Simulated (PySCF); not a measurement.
Compound: WCp(CN)(CO)3, C9H5NO3W (singlet state).
SMILES: `N#[C][W+]1234(<-[C-]#[O+])(<-[C-]#[O+])(<-[C-]#[O+])<-[cH]5[cH]->1[cH]->2[cH-]->3[cH]->45`

The closed-shell ground state was solved at several levels (PySCF, density fitting, gas phase). Geometry: PBE0-D3(BJ)/def2-SVP; no solvent, vibrations or thermal averaging. Atoms past krypton carry effective core potentials; spin–orbit coupling is left out.

```tsv
level	basis functions	HOMO (eV)	LUMO (eV)	gap (eV)	dipole (D)
B3LYP/def2-SVPD	344	-6.76	-2.30	4.46	7.27
PBE0/pcSseg-1 (def2-TZVP on W)	286	-6.88	-1.98	4.90	7.17
```

Q: What might KT2/pcSseg-1 (def2-TZVP on W) (286 basis functions) give for the same quantities?

A: HOMO -5.99 eV, LUMO -2.84 eV, gap 3.15 eV, dipole 7.07 D.

Q: Over all these levels, which gives the widest orbital gap and which the narrowest?

A: PBE0/pcSseg-1 (def2-TZVP on W) (global hybrid, 25 % exact exchange) has the widest, 4.90 eV, and KT2/pcSseg-1 (def2-TZVP on W) (GGA) the narrowest, 3.15 eV. The two share the basis. From the narrowest to the widest the HOMO moves by -0.89 eV and the LUMO by +0.86 eV.

Q: How far do the dipole and the HOMO energy spread over the levels?

A: The dipole runs from 7.07 to 7.27 D (mean 7.17 D) and the HOMO from -6.88 to -5.99 eV.

Wall-clock times with 19 atoms in the input: PBE0/pcSseg-1 W:def2-TZVP NMR shielding, 49 s; KT2/pcSseg-1 W:def2-TZVP NMR shielding, 50 s; TDDFT B3LYP/def2-SVPD, 72 s. They ran on 2 threads of AMD EPYC 9R45. Each time covers all that its run computed. The hosts were shared with other jobs, which can slow a run.
